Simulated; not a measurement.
Program: an electronic-structure code. Geometries: PBE0-D4/def2-TZVP. ΔE: electronic, gas phase. CCSD(T)/CBS is the MP2 limit (def2-TZVPP, def2-QZVPP) plus CCSD(T) − MP2 in def2-TZVPP, frozen cores. This one scheme is used for every species. DFT in def2-TZVPP. For Ga outer-core shells are correlated without core-valence functions, which leaves a few kJ/mol of doubt a bond. Scalar relativity is left out up to krypton.

Consider the ligand exchange at a Ga–C bond: `C=[C](F)[GaH2]` + `B1CN1` → `[GaH2][N]1BC1` + `C=CF`.

Is it downhill or uphill in electronic energy at CCSD(T)/CBS, and by how much? (Best estimate.)

Computed: Downhill: ΔE = -72.3 kJ/mol.

What do these levels give: r2SCAN0-D4, BHLYP-D4, PBE-QIDH, PBE, PBE0, r2SCANh, r2SCAN0, MP2/def2-SVP, HF/def2-TZVPP, CCSD/def2-TZVPP, MP2/def2-QZVPP, SCS-MP2/def2-QZVPP? (An estimate is asked.)

The program gave: r2SCAN0-D4 -73.1, BHLYP-D4 -76.6, PBE-QIDH -74.3, PBE -64.6, PBE0 -67.9, r2SCANh -72.3, r2SCAN0 -72.8, MP2/def2-SVP -80.4, HF/def2-TZVPP -83.9, CCSD/def2-TZVPP -76.4, MP2/def2-QZVPP -77.6, SCS-MP2/def2-QZVPP -78.5 kJ/mol.

Largest T1 diagnostic among the species: 0.014.

In def2-TZVPP, CCSD(T) changes the Hartree–Fock value by +8.4 kJ/mol (the triples alone add +1.0 kJ/mol) and MP2 changes it by +4.6 kJ/mol. Leaving LDA and LC-ωPBE aside and taking each functional with its dispersion term where it has one, the values, not all of them listed here, spread over 11.3 kJ/mol, from BHLYP-D4 to PBE-D4. From PBE to PBE0 (25 % exact exchange), in def2-TZVPP and without D4, ΔE moves by −3.2 kJ/mol.

Wall-clock times of runs on species here (6 to 9 atoms): PBE-D4/def2-TZVPP single point (4 runs), 1 to 3.7 s each; LC-wPBE/def2-TZVPP single point (3 runs), 1 to 3.9 s each; MP2/def2-QZVPP single point (3 runs), 5.5 to 29 s each; CCSD(T)/def2-QZVPP single point, 8.6 min. They ran on 2 threads of various Arm Neoverse and Intel Xeon processors (where recorded). Some hosts were shared, and the program was a development build.
